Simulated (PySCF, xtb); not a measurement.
Al(F)3(NH3) (AlF3H3N), SMILES N.[F][Al]([F])[F] (of its parts, which are bonded in the computed structure), neutral, multiplicity 1.

Harmonic wavenumbers (cm⁻¹) from xtb with GFN2-xTB at its own minimum, in rising order: 46, 112, 112, 189, 190, 256, 422, 465, 465, 623, 844, 844, 1224, 1468, 1468, 3391, 3391, 3393.

### Question
What does PySCF with B3LYP-D3(BJ)/def2-SVP give at its own minimum? (An estimate is asked for; the answer gives what the named calculation found.)

### Answer
128, 136, 136, 239, 239, 292, 494, 639, 640, 688, 927, 927, 1217, 1618, 1618, 3452, 3570, 3570. Paired by order, the mean absolute difference is 91 cm⁻¹ and the zero-point energies are 27.0 and 29.3 kcal/mol.
